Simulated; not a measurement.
Gas-phase electronic energies from the program, PBE0-D4/def2-TZVP geometries. CCSD(T)/CBS adds triple-zeta CCSD(T) − MP2 to the extrapolated MP2 energy (def2 sets, frozen cores). Each species was taken in one conformer, which may not be the lowest. Close contacts that the SMILES don't draw, and that count in the energies: S···B 2.24 Å in `CBC(C)=S`.

Reaction (isomerisation): `CBC(C)=S` → `CB(C)C=S`

```tsv
level	ΔE (kJ/mol)
HF/def2-TZVPP	-32.9
SCS-MP2/def2-TZVPP	-18.0
CCSD/def2-TZVPP	-23.0
HF/def2-QZVPP	-32.9
SCS-MP2/def2-QZVPP	-18.1
HF/CBS(def2)	-33.0
MP2/CBS(def2)	-12.9
CCSD/CBS(def2)	-23.0
```

Question: What does CCSD(T)/CBS give? (An estimate is asked.)

Answer: Computed: -18.4 kJ/mol. The listed levels differ from it by -14.5, 0.4, -4.6, -14.5, 0.3, -14.6, 5.5, -4.6 kJ/mol.

Largest T1 diagnostic among the species: 0.018.

From PBE to PBE0 (25 % exact exchange), in def2-TZVPP and without D4, ΔE moves by −4.7 kJ/mol. In def2-TZVPP, CCSD(T) changes the Hartree–Fock value by +14.6 kJ/mol (the triples alone add +4.7 kJ/mol) and MP2 changes it by +20.1 kJ/mol.

CCSD(T)/CBS has its own doubt, a few kJ/mol and more with outer-core shells, so smaller differences from it don't rank the levels.

Wall-clock times of runs on species here (12 atoms): PBE0-D4/def2-TZVPP single point (2 runs), 3.1 s each; CCSD(T)/def2-TZVPP single point (2 runs), 2.4 to 2.8 min each. They ran on 4 threads of Arm Neoverse V1. The hosts were shared, so the times are rough. The program was a development build.
